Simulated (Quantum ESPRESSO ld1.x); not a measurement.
The numbers below are computed, except where a source is named.
All-electron atom: No II in [Rn] 5f14 7p1 (not the ground configuration). Code: ld1.x of Quantum ESPRESSO 7.5. Model: scalar-relativistic Kohn-Sham, LDA (Slater exchange, Perdew-Zunger correlation), spin-polarised, spherical densities, point nucleus; open shells are filled with parallel spins first.

Normalised radial functions P(r) = r R(r), r in bohr:

r,6s down,6p down,7p down
0.001827,0.1294,0.0084,0.0024
0.002536,0.1445,0.0138,0.0040
0.003521,0.1535,0.0226,0.0066
0.004888,0.1501,0.0364,0.0105
0.006785,0.1260,0.0572,0.0166
0.00942,0.0729,0.0865,0.0250
0.01308,-0.0127,0.1233,0.0357
0.0183,-0.1220,0.1610,0.0466
0.0254,-0.2093,0.1778,0.0515
0.03526,-0.2079,0.1424,0.0412
0.04895,-0.0589,0.0271,0.0078
0.06795,0.1901,-0.1434,-0.0416
0.09433,0.3113,-0.2422,-0.0701
0.1309,0.0645,-0.1045,-0.0300
0.1818,-0.3602,0.2168,0.0631
0.2523,-0.3098,0.3128,0.0899
0.3503,0.3346,-0.0861,-0.0268
0.4863,0.5777,-0.4818,-0.1386
0.675,-0.1838,-0.1817,-0.0425
0.9371,-1.0038,0.5562,0.1700
1.301,-0.9993,0.9393,0.2291
1.806,-0.5084,0.7595,0.0402
2.507,-0.1409,0.3716,-0.2690
3.48,-0.0191,0.1074,-0.4905
4.831,-0.0010,0.0163,-0.4926
6.706,0.0000,0.0011,-0.3071
9.309,0.0000,0.0000,-0.1078
12.92,0.0000,0.0000,-0.0179

6s down: eigenvalue -73.378 eV, 5 radial nodes at r = 0.0125, 0.0531, 0.137, 0.300, 0.636 bohr, <r> = 1.20 bohr, 90 % of the charge inside 1.71 bohr. 6p down: eigenvalue -34.837 eV, 4 radial nodes at r = 0.0517, 0.147, 0.332, 0.735 bohr, <r> = 1.55 bohr, 90 % of the charge inside 2.26 bohr. 7p down (empty): eigenvalue -5.749 eV, 5 radial nodes at r = 0.0517, 0.146, 0.331, 0.721, 1.89 bohr, <r> = 4.74 bohr, 90 % of the charge inside 6.94 bohr.

The calculation behind this took 3.1 s of wall time on one thread (processor not recorded).
